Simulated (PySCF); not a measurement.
From one molecule to another.

First species: C3H8GeSi.
SMILES: `C#[C][GeH2][CH2][SiH3]`

Second species: C3H8GeSi.
SMILES: `[CH3][GeH2][C]#C[SiH3]`

Levels: wB97X-D/def2-SVPD for dipole moment, HOMO energy, LUMO energy, HOMO–LUMO gap, static isotropic polarisability and electronic spatial extent ⟨r²⟩ about the centre of nuclear charge; TDDFT wB97X-D/def2-SVPD for lowest singlet excitation; TDA wB97X-D/def2-SVPD for lowest triplet excitation (Tamm–Dancoff); ΔSCF wB97X-D/def2-SVPD for vertical ionisation energy; PBE0-D3(BJ)/def2-SVP for rotational constant A and rotational constant C. Geometries: PBE0-D3(BJ)/def2-SVP. Each species is one conformer at its optimised geometry, gas phase, non-relativistic unless stated. Electronic properties by PySCF.

The conformers computed, where there is a choice (atom-mapped SMILES and torsion angles):
- `[CH:1]#[C:2][GeH2:3][CH2:4][SiH3:5]`: C2–Ge3–C4–Si5 60°

Task: Which has the higher S1 energy?

Result: The first: 6.16 eV against 5.63 eV, a difference of 0.53 eV.

Task: Which of the two has the higher rotational constant A, and by how much?

Result: The second: 8.779 GHz against 3.243 GHz, a difference of 5.536 GHz.

Task: Which of the two has the higher static isotropic polarisability, and by how much?

Result: The second: 96.5 au against 91.7 au, a difference of 4.8 au.

Task: Which has the higher rotational constant C?

Result: The first: 1.149 GHz against 0.706 GHz, a difference of 0.443 GHz.

Task: Which of the two has the higher HOMO energy, and by how much?

Result: The second: -9.77 eV against -9.90 eV, a difference of 0.13 eV.

Task: Which of the two has the higher ⟨r²⟩, and by how much?

Result: The second: 1538 bohr² against 1027 bohr², a difference of 511 bohr².

Task: Which of the two has the higher T1 energy, and by how much?

Result: The first: 5.10 eV against 4.70 eV, a difference of 0.40 eV.

Task: Which of the two has the higher dipole moment, and by how much?

Result: The second: 1.13 D against 0.70 D, a difference of 0.43 D.

On the first: S1 lies 5.30 eV below the HOMO–LUMO gap; its leading configuration is HOMO→LUMO+1, weight 0.32, beside HOMO−1→LUMO, weight 0.29. No computed singlet falls in the visible range (750 to 380 nm, 1.65 to 3.26 eV); S1 lies 2.90 eV above its blue end. Relativistic effects, spin–orbit coupling among them, are left out although an element past zinc is present.

On the second: The polarisability is 14.30 Å³ as a volume (1 au = 0.148185 Å³), or 1.34 au for each of the 72 electrons. The 10 singlets span 5.63 to 8.44 eV, and their oscillator strengths add up to 1.60. Relativistic effects, spin–orbit coupling among them, are left out although an element past zinc is present.

Wall time of the runs with 13 atoms in the input: PBE0-D3(BJ)/def2-SVP geometry optimisation (2 runs), 43 to 52 s each; TDDFT wB97X-D/def2-SVPD (2 runs), 86 s to 2.1 min each. They ran on one thread of Arm Neoverse V1 or Arm Neoverse V2. Each time covers all that its run computed. The hosts were shared with other jobs, which can slow a run.
